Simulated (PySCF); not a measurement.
C₂H₁₀FNSi₂, SMILES [SiH2](CF)NC[SiH3].

The structure is a stationary point at B3LYP-D3(BJ)/def2-SVP. This is a generated structure with no PubChem entry under its InChIKey; it may be hypothetical. One conformer was computed; it need not be the lowest.

Two levels are set side by side: TDA-PBE/def2-SVPD (PySCF) and TDA-PBE0/def2-SVPD (PySCF). Vertical, same geometry. The lowest singlet is HOMO→LUMO 99 % with PBE and HOMO→LUMO 96 % with the other functional; states are paired by order. Differences are taken from unrounded values.

```csv
quantity,TDA-PBE
lowest singlet excitation (eV),4.90
lowest triplet excitation (TDA) (eV),4.72
first bright state (f over 0.05) (eV),5.93
its oscillator strength,0.07
```

These are the TDA-PBE values. What does TDA-PBE0 give? (An estimate is asked for; the answer gives what the named calculation found.)


```
quantity                               TDA-PBE0  TDA-PBE minus TDA-PBE0
-------------------------------------  --------  ----------------------
lowest singlet excitation (eV)             5.62                   -0.73
lowest triplet excitation (TDA) (eV)       5.37                   -0.65
first bright state (f over 0.05) (eV)      6.61                   -0.68
its oscillator strength                    0.06                    0.01
```

Functionals without exact exchange tend to place singlet excitations lower, as here. Differences between two approximate levels are no errors against the true value.

Rough cost on one machine, each run with all the roots and properties that it gave: TDA-PBE0 against TDA-PBE about 3 times.
